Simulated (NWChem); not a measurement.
```tsv
	SMILES	formula	geometry optimised at
A	[Au]([I])<-[OH2]	AuH2OI	PBE0/def2-SVP
B	B(F)Br	BHBrF	PBE0/def2-SVP
C	CC[TeH]	C2H6Te	PBE0/def2-SVP
D	C[SiH](P)C	C2H9PSi	B3LYP/6-31G* (spherical d)
```

Problem. Rank by vertical ionisation energy (ΔSCF), lowest first, as NWChem gives it at B3LYP/def2-SVP; def2 core potentials past Kr. Flexible species stand in one conformer each, which need not be the lowest.

Solution. C (8.24 eV), A (8.57 eV), D (9.19 eV), B (11.40 eV)
